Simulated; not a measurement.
`[SiH3]O[SiH]([SiH3])Cl` + NH₃ → `N[SiH]([SiH3])Cl` + silanol at 600 K and 1 bar (ligand exchange at the Si–O bond).

Gas-phase electronic energies from the program, PBE0-D4/def2-TZVP geometries. CBS: MP2 limit from def2 TZ/QZ plus the TZ coupled-cluster correction, frozen cores. This one scheme is used for every species. Each species was taken in one conformer, which may not be the lowest.

```tsv
species	CCSD(T)/CBS energy (Eh)	H − E (kJ/mol)	S (J/(mol·K))
`[SiH3]O[SiH]([SiH3])Cl`	-1406.52878	252.2	542.0
NH₃	-56.50880	112.4	219.5
`N[SiH]([SiH3])Cl`	-1096.32520	227.0	453.4
`O[SiH3]`	-366.69042	135.7	307.9
```

H − E and S are ideal-gas, rigid-rotor, harmonic terms from PBE0-D4/def2-TZVP, for one conformer and one mirror image of each species. 1 Eh = 2625.50 kJ/mol, R = 8.31446 J/(mol·K).

Q: By hand: ΔE, ΔH, ΔS and ΔG.

A: ΔE = (-1096.32520) + (-366.69042) − (-1406.52878) − (-56.50880) = 0.02196 Eh = 57.7 kJ/mol. Δ(H − E) = 227.0 + 135.7 − 252.2 − 112.4 = -1.9, so ΔH = 55.8 kJ/mol. ΔS = 453.4 + 307.9 − 542.0 − 219.5 = -0.2 J/(mol·K). ΔG = 55.8 − 600 × (-0.2)/1000 = 55.9 kJ/mol.

Q: By hand: the equilibrium constant, and the temperature at which ΔG would vanish if ΔH and ΔS stayed fixed.

A: log₁₀ K = −ΔG/(RT ln 10) = -4.9. ΔH and −TΔS have one sign here, so there is no such temperature. One of them is within its doubt of zero, so this could turn.

The number of gas molecules stays the same, so ΔS is small and ΔH decides. A doubt of 5 kJ/mol in ΔE shifts log₁₀ K by 0.4 here. Other conformers and mirror images would add mixing entropy, several J/(mol·K) or more a flexible species. Modes under 60 cm⁻¹, often nearly free rotors, make the harmonic entropy too high. These are equilibria of isolated gas molecules and say nothing of rates. Largest T1 diagnostic: 0.012 (customary marks: 0.02 for closed shells, 0.045 for open ones).

Wall-clock times of runs on species here (4 to 12 atoms): PBE0-D4/def2-TZVP relaxation (4 runs), 2.4 s to 2.1 min each; PBE0-D4/def2-TZVP vibrational analysis (4 runs), 7.5 s to 3.6 min each. They ran on 2 to 4 threads of AMD EPYC 7B13 or AMD EPYC 7R13 (where recorded). Some hosts were shared, so the times are rough. The program was a development build.
